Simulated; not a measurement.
Results of a calculation; reference values are marked as such.
All-electron atom: the thorium ion Th9+ in [Hg] 6p(1/2: 1, 3/2: 0).

Level of theory: Dirac Kohn-Sham, BLYP, spin-unpolarised, spherical densities, finite nucleus; Fermi nuclear charge, rms radius 5.7848 fm (a radial shooting solver on a logarithmic mesh with Libxc functionals).

Energy parts (hartree):
total: -26505.3158
kinetic: 32056.2374
electron-nucleus: -67687.9852
Hartree: 9583.3208
exchange-correlation: -456.8888

Orbitals (lengths in bohr, moments of r in powers of bohr):
| orbital | occ. | eigenvalue (hartree) | <1/r> | <r^4> | small-component weight |
|---|---|---|---|---|---|
| 1s1/2 | 2 | -4034.609 | 117.8 | 2.205e-07 | 1.21e-01 |
| 2s1/2 | 2 | -750.7923 | 29.66 | 0.00003024 | 2.84e-02 |
| 2p1/2 | 2 | -724.2993 | 29.64 | 0.00001738 | 2.85e-02 |
| 2p3/2 | 4 | -598.1175 | 22.22 | 0.00003170 | 2.43e-02 |
| 3s1/2 | 2 | -191.2114 | 10.82 | 0.001077 | 9.71e-03 |
| 3p1/2 | 2 | -179.0199 | 10.73 | 0.0009161 | 9.67e-03 |
| 3p3/2 | 4 | -150.1203 | 8.776 | 0.001421 | 8.44e-03 |
| 3d3/2 | 4 | -130.3938 | 8.679 | 0.0009051 | 8.33e-03 |
| 3d5/2 | 6 | -124.4613 | 8.275 | 0.001027 | 8.02e-03 |
| 4s1/2 | 2 | -51.11139 | 4.633 | 0.02216 | 3.49e-03 |
| 4p1/2 | 2 | -45.62789 | 4.526 | 0.02268 | 3.39e-03 |
| 4p3/2 | 4 | -38.17481 | 3.852 | 0.03392 | 2.92e-03 |
| 4d3/2 | 4 | -29.32402 | 3.669 | 0.03618 | 2.71e-03 |
| 4d5/2 | 6 | -27.94453 | 3.528 | 0.04050 | 2.59e-03 |
| 4f5/2 | 6 | -16.33440 | 3.251 | 0.04535 | 2.25e-03 |
| 4f7/2 | 8 | -15.98234 | 3.198 | 0.04793 | 2.20e-03 |
| 5s1/2 | 2 | -14.37663 | 2.042 | 0.4115 | 1.10e-03 |
| 5p1/2 | 2 | -12.27667 | 1.933 | 0.4980 | 1.01e-03 |
| 5p3/2 | 4 | -10.54874 | 1.689 | 0.7421 | 8.53e-04 |
| 5d3/2 | 4 | -7.44196 | 1.475 | 1.238 | 6.77e-04 |
| 5d5/2 | 6 | -7.18140 | 1.426 | 1.383 | 6.45e-04 |
| 6s1/2 | 2 | -5.36048 | 0.9397 | 6.983 | 3.26e-04 |
| 6p1/2 | 1 | -4.66264 | 0.8675 | 9.439 | 2.86e-04 |
| 6p3/2 | 0 | -4.25389 | 0.7840 | 13.15 | 2.50e-04 |

The highest occupied level is 6p1/2 at -126.88 eV. The density falls to 0.001 e/bohr^3 at r = 2.75 bohr.

Time and hardware: the calculation behind this needed 0.23 s (wall time) on one thread (processor not recorded).
